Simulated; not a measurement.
Reactions of CH$_{5}$FO$_{3}$Si, SMILES `OC(O)(O)[SiH2]F`.

Program: an electronic-structure code. Geometries: PBE0-D4/def2-TZVP. ΔE: electronic, gas phase. CCSD(T)/CBS adds triple-zeta CCSD(T) − MP2 to the extrapolated MP2 energy (def2 sets, frozen cores). This one scheme is used for every species. DFT in def2-TZVPP. Each species was taken in one conformer, which may not be the lowest.

```tsv
reaction	CCSD(T)/CBS(def2) (kcal/mol)
`OC(O)(O)[SiH2]F` + HCl → `F[SiH2]Cl` + `OC(O)O`	-31.3
`OC(O)(O)[SiH2]F` + `BCS` → `BCS[SiH2]F` + `OC(O)O`	-23.1
`OC(O)(O)[SiH2]F` + `CC(N)=O` → `NC(=O)[SiH2]F` + `CC(O)(O)O`	?
`OC(O)(O)[SiH2]F` + HCl → `OC(O)(O)Cl` + `F[SiH3]`	?
`OC(O)(O)[SiH2]F` + `[AlH2][SH]` → `F[SiH2][S][AlH2]` + `OC(O)O`	?
`OC(O)(O)[SiH2]F` + `[SiH3]S` → `F[SiH2]S[SiH3]` + `OC(O)O`	-23.7
`OC(O)(O)[SiH2]F` + `N=C=O` → `O=C=N[SiH2]F` + `OC(O)O`	-31.0
`OC(O)(O)[SiH2]F` + `C1[SiH2][SiH2]1` → `F[SiH2][SiH]1C[SiH2]1` + `OC(O)O`	-8.3
`OC(O)(O)[SiH2]F` + `C=NC=N` → `OC(O)(O)[SiH3]` + `C=NC(=N)F`	43.1
`OC(O)(O)[SiH2]F` + `F[SiH2]O[SiH3]` → `F[SiH2][SiH2]F` + `OC(O)(O)O[SiH3]`	34.9
```

(1) Fill in the missing values. (Best estimate.)

Largest T1 diagnostic: 0.018, for `N=C=O`.

Answers

(1) The calculation gave: `OC(O)(O)[SiH2]F` + `CC(N)=O` → `NC(=O)[SiH2]F` + `CC(O)(O)O`: -2.6 kcal/mol; `OC(O)(O)[SiH2]F` + HCl → `OC(O)(O)Cl` + `F[SiH3]`: +5.2 kcal/mol; `OC(O)(O)[SiH2]F` + `[AlH2][SH]` → `F[SiH2][S][AlH2]` + `OC(O)O`: -23.8 kcal/mol.

Wall-clock times of runs on species here (2 to 12 atoms): PBE0-D4/def2-TZVPP single point (25 runs), 0.2 to 7.5 s each; PBE0-D4/def2-TZVP vibrational analysis (19 runs), 1.5 s to 8.5 min each. They ran on 2 to 4 threads of various AMD EPYC, Arm Neoverse and Intel Xeon processors (where recorded). Some hosts were shared, so the times are rough. The program was a development build.
